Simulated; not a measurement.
Reaction (ligand exchange at the Si–S bond): `N=C([SiH3])S[SiH3]` + `NBF` → `FBN[SiH3]` + `N=C([SiH3])S`

Computed with an electronic-structure code on PBE0-D4/def2-TZVP structures; ΔE is electronic, products minus reactants. CCSD(T)/CBS adds triple-zeta CCSD(T) − MP2 to the extrapolated MP2 energy (def2 sets, frozen cores). This one scheme is used for every species. DFT in def2-TZVPP. B3LYP here is the variant with VWN-RPA as its local correlation; programs differ in this. One conformer a species, not always the lowest.

| level | ΔE (eV) |
| --- | --- |
| PBE-D4 | 0.20 |
| B3LYP-D4 | 0.09 |
| CCSD(T)/def2-TZVPP | 0.05 |
| HF/def2-QZVPP | -0.11 |

(1) What does CCSD(T)/CBS give? (Estimate.)

Largest T1 diagnostic among the species: 0.014.

Answers

(1) The calculation gave: +0.08 eV. The listed levels differ from it by 0.12, 0.01, -0.03, -0.19 eV.

In def2-TZVPP, CCSD(T) changes the Hartree–Fock value by +0.14 eV (the triples alone add +0.03 eV) and MP2 changes it by +0.17 eV. The D4 term adds +0.07 eV with B3LYP and +0.04 eV with PBE0; it sums over pairs of atoms, weighted by their polarisabilities, and B3LYP, whose exchange is more repulsive, gets the larger term.

CCSD(T)/CBS has its own doubt, a few kJ/mol and more with outer-core shells, so smaller differences from it don't rank the levels.

Wall-clock times of runs on species here (6 to 12 atoms): PBE-D4/def2-TZVPP single point (4 runs), 0.45 to 3.3 s each on 2 to 4 threads; CCSD(T)/def2-QZVPP single point, 2.8 min on 2 threads. They ran on various AMD EPYC, Arm Neoverse and Intel Xeon processors (where recorded). Some hosts were shared, and the program was a development build.
